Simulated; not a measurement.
Ideal-gas functions of CH3Cl3OSi (`CO[Si](Cl)(Cl)Cl`) at 400 K and 1 bar, from a frequency run at PBE0-D4/def2-TZVP.

Molar mass 165.48 g/mol, point group Cs (symmetry number 1), electronic degeneracy 1, moments of inertia 353.163, 401.69, 434.379 u Å². Harmonic wavenumbers (cm⁻¹, unscaled): 65, 93, 123, 167, 170, 225, 289, 323, 453, 608, 638, 832, 1154, 1183, 1215, 1481, 1496, 1498, 3042, 3115, 3150.

Use S(trans) = R[1.5 ln M + 2.5 ln T − 1.1517]; rotational temperatures θ = 24.2544 K / I; S(rot) = R[ln(√π/σ · √(T³/θAθBθC)) + 1.5]; for each mode x = 1.438777 ν̃/T, S = R[x/(eˣ − 1) − ln(1 − e⁻ˣ)] and H = RT x/(eˣ − 1); 1 cm⁻¹ = 0.0119627 kJ/mol; R = 8.31446 J/(mol·K).

By hand: the entropy, in J/(mol·K).

Translation 178.7. Rotation: θ = 0.0687, 0.0604, 0.0558 K, giving 126.8. Vibration, mode by mode: 20.42, 17.46, 15.16, 12.68, 12.53, 10.30, 8.36, 7.52, 5.12, 3.29, 3.02, 1.74, 0.68, 0.63, 0.57, 0.26, 0.25, 0.24, 0.00, 0.00, 0.00, in all 120.2. Electronic 0.0. Sum 425.7 J/(mol·K).

By hand: H − E and G − E in kJ/mol, counted from the electronic energy.

Zero-point energy ½ × 21320 × 0.0119627 = 127.5; thermal vibration 23.5; translation, rotation and pV give 4 RT = 13.3. H − E = 164.3 kJ/mol, and G − E = 164.3 − 400 × 425.7/1000 = -6.0 kJ/mol.

Vibration gives 28 % of the entropy, 53.0 J/(mol·K) of it from the modes under 150 cm⁻¹: soft modes count most, and the harmonic formula is weakest for them. The sum counts one conformer and one mirror image; others add a mixing term.

Wall-clock times of runs on this molecule (9 atoms): PBE0-D4/def2-TZVP relaxation, 37 s; PBE0-D4/def2-TZVP vibrational analysis, 3.6 min. They ran on 4 threads of Arm Neoverse V1. The hosts were shared, so the times are rough. The program was a development build.
